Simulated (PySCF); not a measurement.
Compound: C₇H₅ (doublet state).
Cartesian coordinates in Å at the GFN2-xTB level; atoms count from 1:
```xyz
12
C7H5 angstrom
C      2.223    0.110   -0.007
C      1.060   -0.668    0.007
C     -0.033   -1.476    0.020
C     -1.259   -0.752    0.011
C     -1.327    0.624   -0.009
C     -0.178    1.466   -0.023
C      0.989    0.769   -0.015
H      3.280    0.163   -0.012
H     -0.013   -2.554    0.035
H     -2.180   -1.317    0.021
H     -2.299    1.096   -0.015
H     -0.263    2.540   -0.039
```

As a line formula: `c1c2[CH]c2ccc1` [radical].

Computed with UKS B3LYP, pcH-1 on C H, non-relativistic, mean-field spin-orbit, GIAO in PySCF 2.14.0. Geometry: GFN2-xTB; no solvent, vibrations or thermal averaging. The geometry wasn't refined by DFT: couplings that depend on bond lengths, twists or pyramidal angles can differ widely from those at the functional's own minimum.

Question: What are Nα, Nβ and the exact ⟨S²⟩?

Answer: Nα = 24, Nβ = 23 (47 in all), and S(S+1) = 0.75 for S = 1/2.

Mulliken spin populations, one withheld:

```tsv
atom	bound to	population
C1	C2, C7, H8	?
C2	C1, C3, C7	-0.0600
C3	C2, C4, H9	+0.2035
C4	C3, C5, H10	+0.1001
C5	C4, C6, H11	+0.0996
C6	C5, C7, H12	+0.2039
C7	C6, C1, C2	-0.0602
H8	C1	-0.0219
H9	C3	-0.0091
H10	C4	-0.0065
H11	C5	-0.0065
H12	C6	-0.0091
```

Question: Complete the table.

Answer: The populations add up to Nα − Nβ = 1, and the others sum to 0.4338, so C1 holds +0.566.

Question: Sum the populations by element and by sign.

Answer: Carbon +1.05, hydrogen -0.05. The positive populations sum to 1.17, the negative ones to -0.17.

Question: The run gives ⟨S²⟩ = 0.7590. What does that say of the overlap of α and β orbitals, and of the weight of higher spin?

Answer: Σ|⟨iα|jβ⟩|² over occupied orbitals = Nβ − [⟨S²⟩ − S(S+1)] = 23 − 0.0090 = 22.9910. If the quartet state (S + 1) were the only admixture, its weight would be 0.0090/(2S + 2) = 0.30 %. For Kohn–Sham this describes the determinant of the orbitals, not the true wave function.

Question: What Fermi-contact NMR shifts do the couplings of C1, C2/C7, C3/C6, H8, H9/H12, H10/H11 imply at 200 K (Curie law, g = gₑ)?

Answer: δ = a_FC·h·gₑ μB S(S+1)/(3 g_N μN kT), with k/h = 20836.6 MHz/K:

| nuclei | isotope | a_FC (MHz) | g_N | contact shift (ppm) |
| --- | --- | --- | --- | --- |
| C1 | 13C | 55.31 | 1.4048 | +8683 |
| C2/C7 | 13C | -27.89 | 1.4048 | -4379 |
| C3/C6 | 13C | 12.60 | 1.4048 | +1979 |
| H8 | 1H | -42.64 | 5.5857 | -1684 |
| H9/H12 | 1H | -13.97 | 5.5857 | -552 |
| H10/H11 | 1H | -9.14 | 5.5857 | -361 |

The sign follows the spin density at the nucleus: positive density means a positive shift. Entries for several nuclei are means.

Examples of negative spin density at the nucleus (bohr⁻³): C2/C7 (-0.0248), H8 (-0.0095) and H9/H12 (-0.0031).

The SMILES `[CH]1c2ccccc21` draws the unpaired electron on C1, whose computed spin population is only +0.57.

The PySCF run behind this (12 atoms in its input) took 54 s of wall time on one thread (processor not recorded).
